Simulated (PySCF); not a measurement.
BF₂, charge +1, singlet, at the geometry optimised at the base level (a state made from the parent by changing its charge). Base run: HF/def2-SVP, frequencies in PySCF.

Input for PySCF:
```python
from pyscf import gto, scf
from pyscf.hessian import thermo

mol = gto.M(
    atom='''
F    -0.000000   -0.000000   -1.212660
B     0.000000    0.000000    0.000000
F     0.000000    0.000000    1.212660
''',
    basis='def2-svp',
    charge=1,
    spin=0,
    verbose=3,
)

mf = scf.RHF(mol)
mf.kernel()
hess = mf.Hessian().kernel()
freq = thermo.harmonic_analysis(mf.mol, hess)
print('frequencies / cm-1', freq['freq_wavenumber'].round(1))
th = thermo.thermo(mf, freq['freq_au'], 298.15, 101325)
thermo.dump_thermo(mf.mol, th)
```

Variants of this job, named by their change:

```
change                                             lowest frequency (cm⁻¹, imaginary negative)  highest frequency (cm⁻¹)  ZPE (kcal/mol)  G - E (kcal/mol)  S (cal/mol/K)  symmetry number
-------------------------------------------------  -------------------------------------------  ------------------------  --------------  ----------------  -------------  ---------------
base                                                                                       473                      2216            6.07             -7.24           52.7                2
temperature (K) = 200                                                                      473                      2216            6.07             -2.24           49.0                2
basis, same geometry = cc-pVDZ                                                             422                      2209            5.90             -7.45           53.0                2
geometry = optimised, then displaced by 0.05 Å                                             618                      1811            4.75             -9.10           54.8                1
temperature (K) = 1000                                                                     473                      2216            6.07            -49.91           66.8                2
geometry = the start, not optimised at this level                                          496                      2168            6.04             -7.27           52.6                2
rotations projected out = off                                                              473                      2216            6.07            -14.39           80.7                2
basis, same geometry = STO-3G                                                              227                      2370            5.71             -7.95           55.0                2
pressure (Pa) = 1000000                                                                    473                      2216            6.07             -5.88           48.1                2
```

Harmonic values, unscaled, for an ideal gas; the base geometry was optimised at the base level, and rows that don't name a geometry use it. With rotations not projected out, the two rotations of the linear ion remain as near-zero modes. The lowest-frequency column leaves them out, but the thermochemistry counts them as vibrations, so that row's S and G - E are artefacts. The displaced geometry is bent and not a stationary point: it is treated as nonlinear, with three vibrations instead of four, which accounts for part of its lower ZPE.
